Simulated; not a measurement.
Values are calculated unless marked as measured or tabulated.
All-electron atom: U I in [Rn] 5f3 6d1 7s2 (the NIST ground configuration). Code: a radial shooting solver on a logarithmic mesh with Libxc functionals. Model: scalar-relativistic Kohn-Sham, r2SCAN, spin-polarised, spherical densities, finite nucleus; open shells are filled with parallel spins first (spin-orbit coupling, left out, can overturn this in heavy ions); meta-GGA in the generalised Kohn-Sham scheme; Fermi nuclear charge, rms radius 5.8571 fm.

Unscreened Slater integrals over Kohn-Sham orbitals (cm^-1). They are taken over the spin-up orbitals.

F0(6d,6d): 63255
F2(6d,6d): 32138
F4(6d,6d): 20938
F0(6d,5f): 79320
F2(6d,5f): 26324
F4(6d,5f): 14265
G1(6d,5f): 18029
G3(6d,5f): 12654
G5(6d,5f): 9302.4
F0(6d,7s): 54357
G2(6d,7s): 21368
F0(6d,6p): 77067
F2(6d,6p): 33748
G1(6d,6p): 34953
G3(6d,6p): 21742
F0(5f,5f): 136530
F2(5f,5f): 66167
F4(5f,5f): 42579
F6(5f,5f): 31029
F0(5f,7s): 62259
G3(5f,7s): 4581.8
F0(5f,6p): 117960
F2(5f,6p): 54555
G2(5f,6p): 39877
G4(5f,6p): 28740
F0(7s,7s): 49545
F0(7s,6p): 61034
G1(7s,6p): 5673.1
F0(6p,6p): 108750
F2(6p,6p): 59303

Derived for the open shells (J is the average intra-shell exchange parameter used in DFT+U). 5f: F4/F2 = 0.644, F6/F2 = 0.469, J = (286 F2 + 195 F4 + 250 F6)/6435 = 5437 cm^-1. 6d: Racah B = F2/49 - 5 F4/441 = 418.5 cm^-1, C = 35 F4/441 = 1662 cm^-1, C/B = 3.97, F4/F2 = 0.651, J = (F2 + F4)/14 = 3791 cm^-1.

Cost: the run behind this needed 0.22 s on one thread (processor not recorded).
